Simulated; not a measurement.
Calculated with an electronic-structure code (gas phase, PBE0-D4/def2-TZVP geometries, no zero-point term in ΔE). CCSD(T)/CBS adds triple-zeta CCSD(T) − MP2 to the extrapolated MP2 energy (def2 sets, frozen cores). DFT in def2-TZVPP. One conformer a species, not always the lowest.

Consider the formal exchange of groups at the Al–C bond: `O/[C]([AlH2])=C\Cl` + `CC1(O)C=C1` → `C[C]1([AlH2])C=C1` + `OC(O)=CCl`.

`O/[C]([AlH2])=C\Cl`:

Cartesian coordinates in Å:
```
O 0.591 -1.394 0.824
C 0.160 -0.292 0.172
Al -1.750 0.085 -0.008
C 0.995 0.597 -0.384
Cl 2.715 0.398 -0.306
H 1.560 -1.408 0.808
H -2.842 -0.882 0.601
H -2.097 1.413 -0.798
H 0.668 1.482 -0.908
```

`CC1(O)C=C1`:

```xyz
11

C     1.149   -0.160    0.789
C    -0.181    0.082    0.134
O    -1.070    0.559    1.119
C    -0.698   -0.712   -1.002
C    -0.342    0.511   -1.272
H     1.873   -0.530    0.064
H     1.047   -0.892    1.594
H     1.529    0.766    1.228
H    -1.920    0.714    0.699
H    -1.122   -1.642   -1.351
H    -0.265    1.302   -2.003
```

`C[C]1([AlH2])C=C1`:

```xyz
12

C    -1.487   -0.207   -0.005
C     0.023   -0.035    0.043
Al    0.894    1.220   -1.170
C     0.717   -0.307    1.381
C     0.850   -1.237    0.511
H    -1.822   -0.544   -0.991
H    -1.825   -0.943    0.732
H    -2.005    0.735    0.202
H     0.076    2.079   -2.235
H     2.475    1.373   -1.073
H     0.888    0.077    2.373
H     1.216   -2.211    0.231
```

`OC(O)=CCl`:

Cartesian coordinates in Å:
```
O -0.978 -1.274 -0.352
C -0.251 -0.209 0.002
O -0.836 0.519 0.962
C 0.926 0.063 -0.565
Cl 1.808 1.456 -0.057
H -1.780 -1.276 0.181
H -0.256 1.267 1.165
H 1.367 -0.547 -1.336
```

| species | B2PLYP energy (Eh) |
| --- | --- |
| `O/[C]([AlH2])=C\Cl` | -856.15346 |
| `CC1(O)C=C1` | -231.06182 |
| `C[C]1([AlH2])C=C1` | -398.74103 |
| `OC(O)=CCl` | -688.46196 |

Question: Work out ΔE.

Answer: ΔE = (-398.74103) + (-688.46196) − (-856.15346) − (-231.06182) = 0.01229 Eh = +32.3 kJ/mol. CCSD(T)/CBS gives +33.0 kJ/mol.

Largest T1 diagnostic among the species: 0.013.

From PBE to PBE0 (25 % exact exchange), in def2-TZVPP and without D4, ΔE moves by −4.0 kJ/mol.

Wall-clock times of runs on species here (8 to 12 atoms): PBE0-D4/def2-TZVPP single point (4 runs), 2.1 to 3.2 s each; PBE0-D4/def2-TZVP relaxation (4 runs), 14 to 29 s each; CCSD(T)/def2-TZVPP single point (4 runs), 78 s to 2.3 min each; PBE0-D4/def2-TZVP vibrational analysis (2 runs), 1.8 to 2.1 min each. They ran on 2 to 4 threads of Arm Neoverse V1 or Arm Neoverse V2. The hosts were shared, so the times are rough. The program was a development build.
